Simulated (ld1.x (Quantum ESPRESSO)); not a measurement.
**europium (Eu): TM semilocal pseudisation with BLYP, scalar-relativistic reference atom.**

ld1.x (Quantum ESPRESSO) 7.5 input, shortened:

```
&input
   title='Eu', zed=63., rel=1, dft='BLYP', iswitch=3,
   config='[Xe] 4f7 5d0 6s2 6p0'
 /
 &inputp
   pseudotype=1, tm=.true., lloc=2,
   nlcc=.true., rcore=0.65
 /
4
5S  1  0   2.00   0.00  1.90  1.90  0.0
5P  2  1   6.00   0.00  1.60  1.60  0.0
4F  4  3   7.00   0.00  0.95  0.95  0.0
5D  3  2   0.00   0.00  2.70  2.70  0.0
 &test
   configts(1)='4f7 5s2 5p6 5d0 6s2 6p0'
 /
```

Occupied shells without a wave of their own: 6s. They enter only through the test configuration that unscreens the potential, and ld1.x also counts them in the model core charge.

All-electron outer shells of the reference configuration (BLYP, scalar-relativistic, ld1.x):

```tsv
shell	level (eV)	outermost node (bohr)	outermost maximum (bohr)
4p	-257.96	0.30	0.55
4d	-134.53	0.27	0.57
5s	-44.43	0.67	1.23
5p	-23.52	0.72	1.41
6s	-3.49	1.67	3.56
4f	-2.49	–	0.59
5d	-1.42	0.82	2.19
6p	-1.05	2.02	4.99
```

Calculated quality:

```json
{
  "Ghost test": "no extra level below or beside the all-electron valence levels (s, p, f, d tested); the semilocal form is local in each channel, so this says nothing of the separable form that plane-wave codes build from it (spherical-Bessel basis up to 400 Ry, 20 bohr box)",
  "Configuration tests": "2 of 7 tests not solved or not reliable; not counted: 4f7 5s2 5p6 5d0 6s0 6p2 (solver errors, printed error -12.2 eV); 4f7 5s2 5p6 5d0 6s0 6p1 (solver errors, printed error -9.0 eV)"
}
```

The potential misses its own reference levels by up to 0.3 eV. ld1.x takes every shell without a wave as core, so the model core holds the 6s electrons as well and exchange and correlation see them twice. This cancels in the reference configuration, but the file is broken for other ones, and its errors say nothing about a proper core correction.

Generation and tests took about 1.8 s on one core of a shared server CPU.
